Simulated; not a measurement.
Reactions of C₃H₉AlO, SMILES `C[CH]([AlH2])CO`.

Program: an electronic-structure code. Geometries: PBE0-D4/def2-TZVP. ΔE: electronic, gas phase. CCSD(T)/CBS adds triple-zeta CCSD(T) − MP2 to the extrapolated MP2 energy (def2 sets, frozen cores). This one scheme is used for every species. Functionals use def2-TZVPP. B3LYP here is the variant with VWN-RPA as its local correlation; programs differ in this. For Ga, Ge, Se outer-core shells are correlated without core-valence functions, which leaves a few kJ/mol of doubt a bond. Scalar relativity is left out up to krypton. One conformer a species, not always the lowest. Close contacts that the SMILES don't draw, and that count in the energies: F···Al 2.07 Å in `C[CH]([AlH2])[SiH2]F`.

```tsv
reaction	r2SCAN-D4 (kJ/mol)	MP2/CBS(def2) (kJ/mol)	B3LYP-D4 (kJ/mol)
`C[CH]([AlH2])CO` + `C1N[SiH2]1` → `[AlH2][N]1C[SiH2]1` + `CCCO`	-138	-141	-141
`C[CH]([AlH2])CO` + `BN` → `BNCO` + `C[CH2][AlH2]`	1	7	-1
`C[CH]([AlH2])CO` + `N[SiH2][SiH3]` → `[AlH2][NH][SiH2][SiH3]` + `CCCO`	-132	-132	-132
`C[CH]([AlH2])CO` + `[SiH3][SeH]` → `[AlH2][Se][SiH3]` + `CCCO`	-157	-160	-152
`C[CH]([AlH2])CO` + `C[SiH2][SiH2]Cl` → `C[SiH2][SiH]([AlH2])Cl` + `CCCO`	-30	-19	-28
`C[CH]([AlH2])CO` + `[AlH2][SiH3]` → `C[CH]([AlH2])[AlH][SiH3]` + CH₃OH	-54	-53	-51
`C[CH]([AlH2])CO` + `[OH][GaH2]` → `[AlH2][O][GaH2]` + `CCCO`	-175	-176	-178
`C[CH]([AlH2])CO` + `F[SiH3]` → `C[CH]([AlH2])[SiH2]F` + CH₃OH	-73	-67	-65
`C[CH]([AlH2])CO` + `CC1=CN1` → `CC1=[C]([AlH2])N1` + `CCCO`	-93	-83	-89
`C[CH]([AlH2])CO` + `[SH][GeH3]` → `OC[S][GeH3]` + `C[CH2][AlH2]`	3	7	4
```

(1) Give the CCSD(T)/CBS values in the same order. (An estimate is asked.)

Largest T1 diagnostic: 0.015, for `[OH][GaH2]`.

## Answers

(1) The program gave: -138, 4, -132, -157, -27, -50, -174, -66, -82, 8 kJ/mol.

Wall times of runs on species here (5 to 15 atoms): PBE0-D4/def2-TZVPP single point (24 runs), 0.55 to 11 s each; r2SCAN-D4/def2-TZVPP single point (24 runs), 1.1 to 14 s each; PBE0-D4/def2-TZVP relaxation (24 runs), 2.8 s to 2.6 min each; PBE0-D4/def2-TZVP vibrational analysis (17 runs), 7.5 s to 7.8 min each. They ran on 2 to 4 threads of various Arm Neoverse and Intel Xeon processors (where recorded). Some hosts were shared, so the times are rough. The program was a development build.
